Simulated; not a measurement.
Neutral actinium: order these configurations by energy. Calculated with a radial shooting solver on a logarithmic mesh with Libxc functionals: scalar-relativistic Kohn-Sham, PBEsol, spin-polarised, spherical densities, finite nucleus; Fermi nuclear charge, rms radius of each element as measured or else 0.836 A^(1/3) + 0.57 fm. Open shells are filled with parallel spins first. [Rn] 6d1 7s1 7p1; [Rn] 6d1 7s2; [Rn] 6d2 7s1; [Rn] 7s2 7p1.

Answer. From the lowest, in eV above it: [Rn] 6d1 7s2 0.000; [Rn] 6d2 7s1 0.853; [Rn] 7s2 7p1 1.440; [Rn] 6d1 7s1 7p1 2.109.

Time and hardware: 4 timed runs behind this took 0.24 to 2.8 s of wall time each, on one thread (processor not recorded).
